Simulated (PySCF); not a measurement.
Isomers of C3H13NOSi3, mass 163.030 u with the commonest isotopes. Computed with PBE0/pcSseg-1 in PySCF (dipole) on a GFN2-xTB geometry, gas phase. One conformer each, none proved a minimum here; rigid rotors.

Problem. Order these by rotational constant C, largest first.
A. `[CH3:1][NH:2][SiH2:3][C:4](=[O:5])[SiH2:6][CH2:7][SiH3:8]` with C1–N2–Si3–C4 173°, N2–Si3–C4–O5 -9°, Si3–C4–Si6–C7 -68°, C4–Si6–C7–Si8 179°
B. `[CH3:1][O:2][Si@@H:3]1[C@@H:4]([SiH3:5])[SiH2:6][N:7]1[CH3:8]` with C1–O2–Si3–C4 -88°
C. `[CH2:1]=[CH:2][Si@H:3]([CH3:4])[N:5]([SiH3:6])[SiH2:7][OH:8]` with C1–C2–Si3–C4 141°, C2–Si3–N5–Si6 -138°, Si3–N5–Si7–O8 -7°, N5–Si7–O8–H -46°
D. `[CH2:1]=[N:2][CH2:3][SiH2:4][Si@@H:5]([OH:6])[CH2:7][SiH3:8]` with C1–N2–C3–Si4 110°, N2–C3–Si4–Si5 40°, C3–Si4–Si5–O6 -1°, Si4–Si5–O6–H -22°, Si4–Si5–C7–Si8 65°
E. `[CH2:1]=[N:2][SiH2:3][Si@@H:4]([CH2:5][SiH3:6])[O:7][CH3:8]` with C1–N2–Si3–Si4 103°, N2–Si3–Si4–C5 -108°, Si3–Si4–C5–Si6 58°, Si3–Si4–O7–C8 51°

Solution. C (815.4 MHz), E (714.9 MHz), B (628.9 MHz), D (486.4 MHz), A (384.4 MHz).

Problem. Order these by rotational constant B, largest first.
A. `[CH2:1]=[CH:2][Si@H:3]([CH3:4])[N:5]([SiH3:6])[SiH2:7][OH:8]` with C1–C2–Si3–C4 141°, C2–Si3–N5–Si6 -138°, Si3–N5–Si7–O8 -7°, N5–Si7–O8–H -46°
B. `[CH2:1]=[N:2][CH2:3][SiH2:4][Si@@H:5]([OH:6])[CH2:7][SiH3:8]` with C1–N2–C3–Si4 110°, N2–C3–Si4–Si5 40°, C3–Si4–Si5–O6 -1°, Si4–Si5–O6–H -22°, Si4–Si5–C7–Si8 65°
C. `[CH2:1]=[N:2][SiH2:3][Si@@H:4]([CH2:5][SiH3:6])[O:7][CH3:8]` with C1–N2–Si3–Si4 103°, N2–Si3–Si4–C5 -108°, Si3–Si4–C5–Si6 58°, Si3–Si4–O7–C8 51°
D. `[CH3:1][NH:2][SiH2:3][C:4](=[O:5])[SiH2:6][CH2:7][SiH3:8]` with C1–N2–Si3–C4 173°, N2–Si3–C4–O5 -9°, Si3–C4–Si6–C7 -68°, C4–Si6–C7–Si8 179°
E. `[CH3:1][O:2][Si@@H:3]1[C@@H:4]([SiH3:5])[SiH2:6][N:7]1[CH3:8]` with C1–O2–Si3–C4 -88°

Solution. E (1010 MHz), A (984.6 MHz), C (847.1 MHz), B (556.9 MHz), D (416.3 MHz).

Problem. Order these by out-of-plane moment Σ m c² = (Ia + Ib − Ic)/2, smallest first.
A. `[CH3:1][O:2][Si@@H:3]1[C@@H:4]([SiH3:5])[SiH2:6][N:7]1[CH3:8]` with C1–O2–Si3–C4 -88°
B. `[CH2:1]=[CH:2][Si@H:3]([CH3:4])[N:5]([SiH3:6])[SiH2:7][OH:8]` with C1–C2–Si3–C4 141°, C2–Si3–N5–Si6 -138°, Si3–N5–Si7–O8 -7°, N5–Si7–O8–H -46°
C. `[CH3:1][NH:2][SiH2:3][C:4](=[O:5])[SiH2:6][CH2:7][SiH3:8]` with C1–N2–Si3–C4 173°, N2–Si3–C4–O5 -9°, Si3–C4–Si6–C7 -68°, C4–Si6–C7–Si8 179°
D. `[CH2:1]=[N:2][SiH2:3][Si@@H:4]([CH2:5][SiH3:6])[O:7][CH3:8]` with C1–N2–Si3–Si4 103°, N2–Si3–Si4–C5 -108°, Si3–Si4–C5–Si6 58°, Si3–Si4–O7–C8 51°
E. `[CH2:1]=[N:2][CH2:3][SiH2:4][Si@@H:5]([OH:6])[CH2:7][SiH3:8]` with C1–N2–C3–Si4 110°, N2–C3–Si4–Si5 40°, C3–Si4–Si5–O6 -1°, Si4–Si5–O6–H -22°, Si4–Si5–C7–Si8 65°

Solution. E (36.58 u·Å²), A (41.76 u·Å²), C (43.08 u·Å²), B (140.78 u·Å²), D (149.26 u·Å²).

```json
{"SMILES": "C=N[SiH2][Si@@H](C[SiH3])OC", "point group": "C1", "Ia (u·Å²)": "408.81", "Ib (u·Å²)": "596.60", "Ic (u·Å²)": "706.90", "κ": "-0.49", "μa (D)": "0.22", "μb (D)": "0.51", "μc (D)": "0.38"}
{"SMILES": "CN[SiH2]C(=O)[SiH2]C[SiH3]", "point group": "C1", "Ia (u·Å²)": "187.01", "Ib (u·Å²)": "1213.91", "Ic (u·Å²)": "1314.75", "κ": "-0.97", "μa (D)": "0.37", "μb (D)": "1.45", "μc (D)": "0.43"}
{"SMILES": "CO[Si@@H]1[C@@H]([SiH3])[SiH2]N1C", "point group": "C1", "Ia (u·Å²)": "386.66", "Ib (u·Å²)": "500.46", "Ic (u·Å²)": "803.61", "κ": "0.12", "μa (D)": "1.06", "μb (D)": "0.68", "μc (D)": "0.06"}
{"SMILES": "C=C[Si@H](C)N([SiH3])[SiH2]O", "point group": "C1", "Ia (u·Å²)": "388.11", "Ib (u·Å²)": "513.28", "Ic (u·Å²)": "619.83", "κ": "-0.30", "μa (D)": "0.85", "μb (D)": "0.95", "μc (D)": "0.80"}
{"SMILES": "C=NC[SiH2][Si@@H](O)C[SiH3]", "point group": "C1", "Ia (u·Å²)": "204.73", "Ib (u·Å²)": "907.51", "Ic (u·Å²)": "1039.07", "κ": "-0.93", "μa (D)": "2.36", "μb (D)": "1.44", "μc (D)": "0.11"}
```

Timing: 5 timed runs behind this (PBE0/pcSseg-1 NMR shielding; inputs of 21 atoms) took 45 s to 2.4 min of wall time each (median 87 s), on one thread of various AMD EPYC and Arm Neoverse processors. The hosts were shared, so the times are rough.
